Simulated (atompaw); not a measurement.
LDA (PW92) PAW (atompaw) dataset for chromium (Cr), scalar-relativistic all-electron reference.

atompaw 4.2.0.5 input, output lines left out:

```
Cr 24
LDA-PW scalarrelativistic loggrid 1500 logderivrange -2 5 176
4 4 3 0 0 0
4 1 0
3 2 4
0 0 0
c
c
c
v
c
c
v
v
2
3.00 2.35 2.20 1.75
y
3.3
n
y
0.25
n
y
4.45
n
bloechl sinc
3 0.5 troulliermartins
```

**Question.** Does the generator finish with these settings?

**Answer.** No. atompaw 4.2.0.5 stopped with "atompaw: The overlap operator has at least one negative eigenvalue!": the overlap operator built from these waves and projectors is not positive definite.

The atompaw run behind this lasted 6.6 s of wall time on one thread (processor not recorded).
